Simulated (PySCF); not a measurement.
A side-by-side comparison of computed properties.

First species: C4H9FGe.
InChI=1S/C4H9FGe/c1-6-2-4(5)3-6/h4,6H,2-3H2,1H3/t4-,6-

Second species: C₄H₉FGe.
SMILES: `F[C@@H]1CC[CH2][GeH2]1`

Levels: B3LYP/def2-SVPD for HOMO energy, LUMO energy, HOMO–LUMO gap and static isotropic polarisability; TDDFT B3LYP/def2-SVPD for lowest singlet excitation; TDA B3LYP/def2-SVPD for lowest triplet excitation (Tamm–Dancoff); ΔSCF B3LYP/def2-SVPD for vertical ionisation energy. Geometries: PBE0-D3(BJ)/def2-SVP. All species are isolated and taken at one optimised geometry, non-relativistic unless stated; the electronic structure was computed with PySCF and density fitting.

Values for the first species:

```
HOMO energy                              : -7.62 eV
LUMO energy                              : 0.27 eV
HOMO–LUMO gap                            : 7.89 eV
Lowest singlet excitation                : 6.94 eV
Lowest triplet excitation (Tamm–Dancoff) : 6.45 eV
Static isotropic polarisability          : 79.0 au
Vertical ionisation energy               : 9.69 eV
```

Question: Estimate the same properties for the second species, and the change in each.

Answer: 
```
                                property     first    second  second less first
                             HOMO energy  -7.62 eV  -7.55 eV           +0.07 eV
                             LUMO energy   0.27 eV   0.16 eV           -0.11 eV
                           HOMO–LUMO gap   7.89 eV   7.71 eV           -0.18 eV
               lowest singlet excitation   6.94 eV   6.82 eV           -0.12 eV
lowest triplet excitation (Tamm–Dancoff)   6.45 eV   6.48 eV           +0.03 eV
         static isotropic polarisability   79.0 au   78.1 au            -0.9 au
              vertical ionisation energy   9.69 eV   9.70 eV           +0.01 eV
```

On the first: In wavenumbers S1 is 56000 cm⁻¹ (1 eV = 8065.54 cm⁻¹). The polarisability is 11.71 Å³ as a volume (1 au = 0.148185 Å³), or 1.07 au for each of the 74 electrons. Relativistic effects, spin–orbit coupling among them, are left out although an element past zinc is present.

On the second: The principal polarisabilities are 69.8, 77.1 and 87.5 au; their mean is the isotropic value. In wavenumbers S1 is 55000 cm⁻¹ (1 eV = 8065.54 cm⁻¹). The calculation is non-relativistic and has no spin–orbit coupling, an omission that weighs most on germanium.

One conformer stands for the species.

Of two timed runs behind this (TDDFT B3LYP/def2-SVPD; inputs of 15 atoms), the shorter took 2.6 min of wall time and the longer 3.4 min, on one thread of Arm Neoverse V1. The hosts were shared with other jobs, which can slow a run.
